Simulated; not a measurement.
Results of a calculation; reference values are marked as such.
Ionisation of the bohrium ion Bh3+, [Rn] 5f14 6d4, to [Rn] 5f14 6d3 as the strength of local exchange is varied. Level of theory: Dirac Kohn-Sham, Slater X-alpha exchange (alpha = 2/3 is LDA exchange), no correlation, spin-unpolarised, spherical densities, point nucleus; open shells fill j = l - 1/2 first (a radial shooting solver on a logarithmic mesh with Libxc functionals).

alpha	E(Bh3+) (hartree)	exchange (hartree)	IE (eV)	-e of the level emptied (eV)	<r> of it (bohr)
0.667	-41851.6980	-609.5621	36.139	30.423 (6d3/2)	1.872
0.668	-41852.6119	-610.4898	36.155	30.439 (6d3/2)	1.872
0.669	-41853.5258	-611.4176	36.172	30.454 (6d3/2)	1.872
0.681	-41864.4945	-622.5539	36.374	30.645 (6d3/2)	1.867
0.715	-41895.5884	-654.1390	36.948	31.187 (6d3/2)	1.855
0.794	-41967.9285	-727.7126	38.305	32.471 (6d3/2)	1.826
1.012	-42168.2202	-932.0757	42.204	36.177 (6d3/2)	1.753

NIST Atomic Spectra Database: 37.3 +/- 0.5 eV (semi-empirical). The Delta-SCF value meets it near alpha = 0.74. Spin polarisation and multiplet splitting are left out, so open shells lie too high by an amount that depends on their filling.

Beside tabulated values, note that spin-unpolarised runs miss the spin-polarisation part of the exchange energy of open shells.

Run times: 14 timed runs behind this took 0.24 to 0.25 s of wall time each (median 0.25 s), on one thread (processor not recorded).
